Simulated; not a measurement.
Values are calculated unless marked as measured or tabulated.
All-electron atom: the rutherfordium ion Rf37+ in [Kr] 4d10 4f14 5s2 5p(1/2: 1, 3/2: 4) (not the ground configuration).

Code: a radial shooting solver on a logarithmic mesh with Libxc functionals. Model: Dirac Kohn-Sham, BLYP, spin-unpolarised, spherical densities, finite nucleus; Fermi nuclear charge, rms radius 5.95 fm (estimated from 0.836 A^(1/3) + 0.57 fm).

Energy parts (eV):
part                       energy
total                 -1035503.72
kinetic                1378982.99
electron-nucleus      -2689208.29
Hartree                 289842.62
exchange-correlation    -15121.05

Orbitals (lengths in bohr, moments of r in powers of bohr):
orbital,occ.,eigenvalue (eV),<1/r>,<r>,<r^2>
1s1/2,2,-158384.8,155.8,0.01125,0.0001814
2s1/2,2,-32074.83,40.69,0.04624,0.002612
2p1/2,2,-31168.60,40.88,0.03661,0.001735
2p3/2,4,-23972.96,26.32,0.04862,0.002885
3s1/2,2,-9298.688,14.55,0.1212,0.01700
3p1/2,2,-8870.035,14.51,0.1128,0.01501
3p3/2,4,-7153.997,10.63,0.1341,0.02096
3d3/2,4,-6483.488,10.54,0.1148,0.01546
3d5/2,6,-6164.022,9.871,0.1208,0.01700
4s1/2,2,-3379.809,6.288,0.2592,0.07601
4p1/2,2,-3176.316,6.196,0.2551,0.07429
4p3/2,4,-2692.057,4.874,0.2938,0.09799
4d3/2,4,-2372.983,4.714,0.2852,0.09357
4d5/2,6,-2287.867,4.480,0.2958,0.1004
4f5/2,6,-1870.413,4.271,0.2742,0.08651
4f7/2,8,-1845.572,4.184,0.2790,0.08942
5s1/2,2,-1609.741,3.091,0.4930,0.2712
5p1/2,1,-1518.198,3.011,0.4990,0.2789
5p3/2,4,-1358.133,2.537,0.5562,0.3459

The highest occupied level is 5p3/2 at -1358.1 eV. The electron density at the nucleus is 1.719e+07 e/bohr^3. The density falls to 0.001 e/bohr^3 at r = 1.26 bohr.

Cost: the calculation behind this took 0.17 s (wall time) on one thread (processor not recorded).
